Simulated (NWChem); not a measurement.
Species: BH5S; SMILES of its parts B.S

```xyz
7

B     -0.0002    -1.4593     0.0077
H      1.0143    -1.6735     0.6209
H     -1.0188    -1.6731     0.6143
H      0.0035    -1.7377    -1.1607
S      0.0000     0.6126     0.0598
H      0.9840     0.9580    -0.7993
H     -0.9783     0.9583    -0.8057
```
Atoms are numbered in this order, from 1.

Program: NWChem. Pople sets run with spherical d functions. Structure relaxed at the B3LYP/6-31G* (spherical d) level. B3LYP is NWChem's, with the RPA form of VWN correlation. GIAO values for the isolated, static molecule; σ is the absolute isotropic shielding, δ = σ(reference) − σ with the isolated reference molecule computed at the same levels (11B: boron trifluoride, 1H: tetramethylsilane).

```csv
level,δ B1 (ppm),δ H2 (rotor mean) (ppm),σ S5 (ppm),δ H6 (ppm)
PBE0/pcSseg-2,-32.9,[?],600.1,[?]
PBE0/pcSseg-1,-33.5,2.59,614.6,2.76
B3LYP/6-31G*,-26.0,2.72,603.3,2.33
"LDA (Slater exchange, VWN5)/pcSseg-1",-36.2,2.70,602.1,2.84
KT2/pcSseg-1,-33.0,2.57,616.9,2.71
```

### Question
Some entries are withheld; supply them.

### Answer

- PBE0/pcSseg-2, δ H2 (rotor mean) (ppm): 2.42
- PBE0/pcSseg-2, δ H6 (ppm): 2.90
